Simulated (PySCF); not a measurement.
C2H5BrSi2.
SMILES with atom numbers: `[SiH3:1][C:2]#[C:3][SiH2:4][Br:5]` (hydrogens: H6, H7, H8 on Si1; H9, H10 on Si4)

Cartesian coordinates in Å at the PBE0-D3(BJ)/def2-SVP level; atoms count from 1:
```
atom  x, y, z in Å
Si1    2.4457    0.3380    0.1998
C2     0.6313    0.0906    0.0314
C3    -0.5727   -0.0879   -0.1025
Si4   -2.3622   -0.3709   -0.3386
Br5   -3.4504   -0.0077    1.5648
H6     2.7224    1.7638    0.5348
H7     2.9617   -0.5506    1.2798
H8     3.0989   -0.0111   -1.0942
H9    -2.5954   -1.7829   -0.7402
H10   -2.8877    0.5717   -1.3608
```

Linear response at wB97X-D/def2-SVPD (PySCF, frozen core in the response, non-relativistic). The wB97X-D/def2-SVPD calculation is non-relativistic and has no spin–orbit coupling, an omission that weighs most on bromine.

Static isotropic polarisability: 101.26 au (15.01 Å³), principal values 77.1, 88.4, 138.3 au.

**Question.** What is the polarisability at 1064 nm and at the sodium D line?

**Answer.** 102.50 au at 1064 nm (+1.2 %), 105.44 au at 589.3 nm (+4.1 %). The rise at 589.3 nm is 3.39 times that at 1064 nm; a pure ω² law gives 3.26. The lowest singlet lies at 232 nm, shorter than both wavelengths.

**Question.** What is the isotropic C6 coefficient between two such molecules, C6 = (3/π)∫α(iω)² dω?

**Answer.** 3342 au (Eh·bohr⁶) by a ten-point quadrature over imaginary frequencies, which is 2000 eV·Å⁶ or 193 J·nm⁶/mol.

**Question.** Which effective excitation energy ω̄ makes London's formula C6 = (3/4)α²ω̄ exact here?

**Answer.** ω̄ = 4·C6/(3α²) = 0.435 Eh = 11.8 eV. A one-pole form α(ω) = α/(1 − ω²/ω̄²) fitted to the 1064 nm value gives 10.6 eV.

**Question.** The lowest 6 singlets have (eV, f): 5.35, 0.000; 5.66, 0.014; 5.72, 0.002; 6.45, 0.010; 6.58, 0.044; 7.40, 0.280. What share of the static polarisability do they carry in the sum over states α = Σ f/ω²?

**Answer.** 5.07 au, 5.0 % of α; the largest term, 3.79 au, is that of the state at 7.40 eV. Their oscillator strengths add up to 0.35. Higher states carry the rest.

**Question.** What molar refraction at the D line follows from R = (4π/3)·N_A·α′, with α′ the polarisability volume?

**Answer.** α′ = 15.62 Å³ gives R = 39.41 cm³/mol, for isolated, non-vibrating species.

**Question.** What three-body coefficient follows from the one-pole estimate C9 = (3/4)·α·C6?

**Answer.** 254000 au. This is an estimate from the two numbers above, not a computed integral.

**Question.** How many electrons N does the Slater–Kirkwood formula C6 = (3/4)·√N·α^(3/2) need to give this C6?

**Answer.** N = (4·C6/3)²/α³ = 19.1; the species has 80 electrons in all.

**Question.** How anisotropic is the static polarisability, by Δα² = ½[(α1 − α2)² + (α2 − α3)² + (α3 − α1)²]?

**Answer.** Δα = 56.4 au, or 0.56 of the isotropic value.

Time: 28 s (grids of density and orbitals included); peak memory 0.76 GiB. Hardware: one thread, Arm Neoverse V2 (aarch64), no GPU, shared host with 96 logical CPUs at a one-minute load of 36. This is the whole response run at wB97X-D/def2-SVPD, SCF included.

wB97X-D is run here without its empirical dispersion term; that term would change no orbital, density or response property at a fixed geometry.
